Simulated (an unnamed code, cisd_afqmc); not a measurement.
System: CH3O, charge 0, doublet.
wB97X-D3(BJ)/def2-SVP geometry:
```xyz
5

H      0.8222     0.3776     1.1044
H      1.2898     0.9689     1.9013
C      0.2705    -0.2770     0.1834
O     -0.5455     0.2068    -0.5278
H      0.6292    -1.3383     0.1156
```
Charge 0, spin multiplicity 2.

Total energies in cc-pVTZ, 13 correlated electrons, 2 frozen orbitals. UHF or UKS for unpaired electrons; spin-orbit terms are left out. Cores are frozen in correlated methods. No relativity. AFQMC/CISD: phaseless, guided by CISD from CCSD amplitudes; bars are statistical, one sigma. Outlying blocks are dropped, and bars are widened where a walk drifts. Over all cases where full CI ran beside it in this data, AFQMC minus full CI had a median of +0.1 mEh and passed +0.4 mEh in a tenth of the cases. The UHF reference of CH3O (saddle point or complex, doublet) is spin-contaminated (<S^2> up to 0.04 over the pure value in the sets run).

| method | program | energy (Eh) | minus AFQMC/CISD (mEh) |
|---|---|---|---|
| HF | unnamed code | -114.38376 | 439.6 ± 0.4 |
| MP2 | unnamed code | -114.78842 | 35.0 ± 0.4 |
| CCSD | unnamed code | -114.80357 | 19.8 ± 0.4 |
| CCSD(T) | unnamed code | -114.82178 | 1.6 ± 0.4 |
| AFQMC/CISD | cisd_afqmc | -114.8234 ± 0.0004 | 0.0 |

The unnamed code is an electronic-structure program.
